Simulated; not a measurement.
Input (CCSD(T)/aug-cc-pVDZ):

Input:
```yaml
crystal:
  periodic: [false, false, false]
  atoms:
    - {symbol: Ga, position_ang: [0.00000000, 0.00000000, 0.00000000]}
    - {symbol: H, position_ang: [0.00000000, 0.00000000, 1.52926202]}
    - {symbol: H, position_ang: [-0.00000000, -0.00000000, -1.52926202]}
basis:
  gaussian:
    orbitals: aug-cc-pVDZ
total_charge: 1
magnetization: {spin_polarized: false}
correlation: {method: ccsd_t, electrons: outside_noble_gas}
output: {forces: true}
```

End of the output:

```
integrals: 0.02 GiB planned
576 factors; integrals over basis functions are off by at most 6.7e-4 eV
mean field: 0.12 GiB planned
mean field evaluation 1: about -52356.7888 eV, gradient 7.1e0 eV
mean field evaluation 2: about -52356.7889 eV, gradient 7.1e0 eV
mean field evaluation 4: about -52357.0787 eV, gradient 1.4e-1 eV
mean field evaluation 8: about -52357.0786 eV, gradient 1.0e-4 eV
mean field -52357.07857955 eV, -1924.0871488958 hartree, gradient 1.1e-6 eV, S^2 0.000000; 0 other end points of the search recorded, 0 dependent functions left out
14 core orbitals not correlated
reference -52357.07857955 eV, -1924.0871488958 hartree; 2, 2 occupied and 38, 38 virtual orbitals, 576 factors
densities: 0.09 GiB planned
second order -1.37498423 eV of doubles, -0.00000000 eV of singles
coupled cluster: 0.08 GiB planned
cycle   1  -1.69272161 eV  change   -3.2e-1 eV  update   4.5e-2
cycle   2  -1.83296574 eV  change   -1.4e-1 eV  update   1.7e-2
cycle   3  -1.83725302 eV  change   -4.3e-3 eV  update   4.4e-3
cycle   4  -1.83804557 eV  change   -7.9e-4 eV  update   1.4e-3
cycle   5  -1.83811572 eV  change   -7.0e-5 eV  update   4.1e-4
cycle   6  -1.83808315 eV  change    3.3e-5 eV  update   6.8e-5
cycle   7  -1.83810479 eV  change   -2.2e-5 eV  update   1.2e-5
cycle   8  -1.83810624 eV  change   -1.5e-6 eV  update   3.3e-6
perturbative correction -0.01775552 eV, -0.0006525033 hartree
the calculation of the forces begins
mean field evaluation 16: about -52357.0787 eV, gradient 2.1e-2 eV
Total energy: -52358.93444131 eV, -1924.1553505577 hartree
Atom 0 at     0.000000     0.000000     0.000000 Å, force     0.000000    -0.000000     0.000000 eV/Å
Atom 1 at     0.000000     0.000000     1.529262 Å, force    -0.000000     0.000000     0.259350 eV/Å
Atom 2 at    -0.000000    -0.000000    -1.529262 Å, force    -0.000000    -0.000000    -0.259350 eV/Å
Dipole moment:    -0.000000     0.000000    -0.000000 e Å
```
